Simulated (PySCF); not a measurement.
# Substituent chemical shifts

Parent skeleton `[SiH3:1][GeH3:2]`; one hydrogen on atom 1 is replaced by X. Hydrogens on one atom are averaged.

Computed data (PySCF): NMR shieldings at PBE0/pcSseg-1/GIAO, geometry from PBE0-D3(BJ)/def2-SVP. One averaged value for each set of equivalent atoms, no relativistic terms, gas phase, a single conformation.

Chemical shifts δ = σref − σ; TMS for ²⁹Si and ¹H; ⁷³Ge against GeMe4, all at this level.

Parent (X = H): Si1 -102.0, Ge2 -347.4, H(Si1) 3.68, H(Ge2) 3.54 ppm. Effects are Δδ = δ(X) − δ(H), positive for deshielding.

Known members:
| X | Si1 | Ge2 | H(Si1) | H(Ge2) |
| --- | --- | --- | --- | --- |
| cPent | +46.9 | -2.2 | +0.26 | -0.06 |
| CH2F | +47.3 | -4.7 | +0.50 | +0.01 |

Four more derivatives gave (Δδ, ppm):
```json
{"compound": "1", "Si1": "+92.1", "Ge2": "-1.6", "H(Si1)": "+1.55", "H(Ge2)": "-0.06"}
{"compound": "2", "Si1": "+52.7", "Ge2": "-21.8", "H(Si1)": "+0.35", "H(Ge2)": "-0.10"}
{"compound": "3", "Si1": "+36.6", "Ge2": "-5.4", "H(Si1)": "+0.74", "H(Ge2)": "+0.00"}
{"compound": "4", "Si1": "+11.2", "Ge2": "+11.5", "H(Si1)": "+0.69", "H(Ge2)": "+0.06"}
```

Question: Their substituents are CHO, OCH3, ethynyl, iPr. Which is which?

Answer: 1: X = OCH3 (CO[SiH2][GeH3]); 2: X = iPr (CC(C)[SiH2][GeH3]); 3: X = CHO (O=C[SiH2][GeH3]); 4: X = ethynyl (C#C[SiH2][GeH3]).

Time and hardware: 7 timed runs behind this (PBE0/pcSseg-1 NMR shielding; inputs of 8 to 21 atoms) needed 10 s to 1.7 min of wall time each (median 12 s), on one thread (processor not recorded).
